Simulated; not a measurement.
`N=C[SiH2]N` + `C=C` → `C=C[SiH2]C=N` + NH₃  (formal exchange of groups at the Si–N bond)

Gas-phase electronic energies from the program, PBE0-D4/def2-TZVP geometries. CCSD(T)/CBS is the MP2 limit (def2-TZVPP, def2-QZVPP) plus CCSD(T) − MP2 in def2-TZVPP, frozen cores. This one scheme is used for every species. DFT in def2-TZVPP. Each species was taken in one conformer, which may not be the lowest.

Q: Is it downhill or uphill in electronic energy at CCSD(T)/CBS, and by how much? (An estimate is asked.)

A: the program gave: Uphill: ΔE = +0.49 eV.

Q: What do these levels give: PBE0-D4, ωB97X-V, PBE, PBE0, CCSD/def2-TZVPP, CCSD(T)/def2-TZVPP? (An estimate is asked.)

A: Computed: PBE0-D4 0.45, ωB97X-V 0.50, PBE 0.45, PBE0 0.48, CCSD/def2-TZVPP 0.51, CCSD(T)/def2-TZVPP 0.49 eV.

Largest T1 diagnostic among the species: 0.012.

The D4 term adds −0.04 eV with B3LYP and −0.02 eV with PBE0; it sums over pairs of atoms, weighted by their polarisabilities, and B3LYP, whose exchange is more repulsive, gets the larger term. In def2-TZVPP, CCSD(T) changes the Hartree–Fock value by −0.14 eV (the triples alone add −0.02 eV) and MP2 changes it by −0.14 eV.

B3LYP here is the variant with VWN-RPA as its local correlation; programs differ in this.

Wall times of runs on species here (4 to 12 atoms): PBE0-D4/def2-TZVPP single point (4 runs), 0.46 to 3.4 s each; CCSD(T)/def2-TZVPP single point (4 runs), 1.6 s to 2.3 min each. They ran on 2 to 4 threads of various AMD EPYC and Arm Neoverse processors. The hosts were shared, and the program was a development build.
